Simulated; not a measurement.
Reaction (formal exchange of groups at a Ga–Si bond): `C[SiH](N)[GaH2]` + `[CH3][AlH2]` → `[AlH2][CH2][GaH2]` + `C[SiH2]N`

Isolated molecules relaxed with PBE0-D4/def2-TZVP; ΔE leaves out vibrations. CCSD(T)/CBS adds triple-zeta CCSD(T) − MP2 to the extrapolated MP2 energy (def2 sets, frozen cores). This one scheme is used for every species. Functionals use def2-TZVPP. For Ga outer-core shells are correlated without core-valence functions, which leaves a few kJ/mol of doubt a bond. Scalar relativity is left out up to krypton. Each species was taken in one conformer, which may not be the lowest.

`C[SiH](N)[GaH2]`:

```xyz
12

C     0.855   -1.518    0.044
Si    0.326    0.252   -0.264
N     0.688    1.186    1.148
Ga   -2.030    0.511   -0.728
H     0.660   -2.135   -0.837
H     1.927   -1.568    0.254
H     0.323   -1.950    0.894
H     1.066    0.697   -1.497
H     0.232    2.075    1.280
H     1.634    1.222    1.497
H    -2.844   -0.538   -1.579
H    -2.836    1.768   -0.212
```

`[CH3][AlH2]`:

Cartesian coordinates in Å:
```
C 0.025 -0.050 -0.893
Al -0.060 0.070 1.051
H -0.108 0.920 -1.380
H 1.012 -0.420 -1.195
H -0.709 -0.749 -1.302
H 0.367 1.406 1.800
H -0.527 -1.178 1.919
```

`[AlH2][CH2][GaH2]`:

Z-matrix (Å, degrees):
```
C
Ga 1 1.957
Al 1 1.939 2 116.4
H 1 1.095 2 107.2 3 -120.7
H 1 1.095 2 107.2 3 120.6
H 2 1.572 1 119.8 3 89.7
H 2 1.572 1 119.8 3 -89.2
H 3 1.589 1 120.0 2 89.2
H 3 1.589 1 120.1 2 -89.6
```

`C[SiH2]N`:

Z-matrix (Å, degrees):
```
C
Si 1 1.871
H 1 1.093 2 111.2
H 1 1.094 2 110.5 3 119.8
H 1 1.093 2 111.2 3 -120.4
N 2 1.720 1 116.4 3 60.2
H 2 1.489 1 108.4 3 -179.4
H 2 1.489 1 108.4 3 -60.3
H 6 1.007 2 120.7 1 73.7
H 6 1.007 2 120.7 1 -73.5
```

```tsv
level	ΔE (kJ/mol)	difference from CCSD(T)/CBS
PBE-D4	3.5	15.0
r2SCAN-D4	-5.4	6.1
CAM-B3LYP-D4	-6.1	5.4
ωB97X-V	-5.9	5.6
r2SCAN	-5.9	5.6
r2SCAN0	-6.7	4.8
BHLYP	-7.6	3.9
LC-ωPBE	-5.8	5.7
CCSD(T)/def2-SVP	-11.5	0.0
SCS-MP2/def2-QZVPP	-16.7	-5.2
CCSD(T)/CBS	-11.5	0
```

Largest T1 diagnostic among the species: 0.012.

Leaving LDA and LC-ωPBE aside and taking each functional with its dispersion term where it has one, the values, not all of them listed here, spread over 14.1 kJ/mol, from B2PLYP to revPBE-D4. LDA lies −5.0 kJ/mol from PBE without D4. From BLYP to BHLYP (50 % exact exchange), in def2-TZVPP and without D4, ΔE moves by −5.9 kJ/mol.

CCSD(T)/CBS has its own doubt, a few kJ/mol and more with outer-core shells, so smaller differences from it don't rank the levels.

Wall times of runs on species here (7 to 12 atoms): revPBE-D4/def2-TZVPP single point (4 runs), 1.2 to 2.6 s each on 2 to 4 threads; PBE0-D4/def2-TZVPP single point (4 runs), 1.2 to 4.2 s each on 2 to 4 threads; CAM-B3LYP-D4/def2-TZVPP single point (4 runs), 1.3 to 4.9 s each on 2 to 4 threads; wB97X-V/def2-TZVPP single point (4 runs), 3.4 to 11 s each on 2 to 4 threads; PBE0-D4/def2-TZVP relaxation (4 runs), 4.3 to 64 s each on 2 to 4 threads; CCSD(T)/def2-QZVPP single point, 6.2 min on 2 threads. They ran on Arm Neoverse V1 or Intel Xeon Platinum 8581C (where recorded). Some hosts were shared, so the times are rough. The program was a development build.
